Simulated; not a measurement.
The numbers below are computed, except where a source is named.
All-electron atom: Ge2+ in [Ar] 3d10 4s2 (the NIST ground configuration).

Code: a radial shooting solver on a logarithmic mesh with Libxc functionals. Model: scalar-relativistic Kohn-Sham, r2SCAN, spin-unpolarised, spherical densities, finite nucleus; meta-GGA in the generalised Kohn-Sham scheme; Fermi nuclear charge, rms radius 4.0742 fm.

Energy parts (hartree):
| part | energy |
|---|---|
| total | -2098.32358 |
| kinetic | 2136.42892 |
| electron-nucleus | -5035.42522 |
| Hartree | 880.00683 |
| exchange-correlation | -79.33410 |

Orbitals (lengths in bohr, moments of r in powers of bohr):
\begin{tabular}{lrrrr}
orbital & occ. & eigenvalue (hartree) & <1/r> & <r^4> \\ \hline
1s & 2 & -404.6998 & 32.38 & 0.00002281 \\
2s & 2 & -51.59779 & 7.123 & 0.004681 \\
2p & 6 & -45.10875 & 6.968 & 0.003446 \\
3s & 2 & -7.11528 & 2.285 & 0.3232 \\
3p & 6 & -5.10656 & 2.129 & 0.4190 \\
3d & 10 & -1.83733 & 1.786 & 1.115 \\
4s & 2 & -1.08584 & 0.6716 & 28.53 \\
4p & 0 & -0.71630 & 0.5673 & 53.04 \\
\end{tabular}

The highest occupied level is 4s at -29.547 eV. The electron density at the nucleus is 3.207e+04 e/bohr^3 (large components only).

Cost: the calculation behind this took 0.11 s of wall time on one thread (processor not recorded).
